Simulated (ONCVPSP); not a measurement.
# PBE ONCV dataset for nickel (Ni), scalar-relativistic all-electron reference.

Ni, optimised norm-conserving Vanderbilt (ONCV), made with ONCVPSP 4.0.1 (PBE, scalar-relativistic). Core [Ar], reference 3d8 4s2. Waves: 4s: rc 1.70 bohr, ncon 5, nbas 9, qcut 4.7 1/bohr, 2 projectors, debl 2.9 Ha; p scattering state at 0.27 Ha: rc 1.30 bohr, ncon 3, nbas 6, qcut 6.2 1/bohr, 2 projectors, debl 2.9 Ha; 3d: rc 1.70 bohr, ncon 3, nbas 8, qcut 7.4 1/bohr, 1 projector. Local part: polynomial inside 1.00 bohr (lpopt 2, dvloc0 0 Ha). Core correction: none.

Q: Is a potential produced?

A: No. ONCVPSP 4.0.1 stopped with "ERROR pspot: first pseudo wave function has node, program will stop": the optimised pseudo-wave of the first projector has a node, so the radial equation cannot be inverted for a potential. It happened in the s channel.

Cost: the ONCVPSP run behind this lasted 0.37 s of wall time on one thread (processor not recorded).
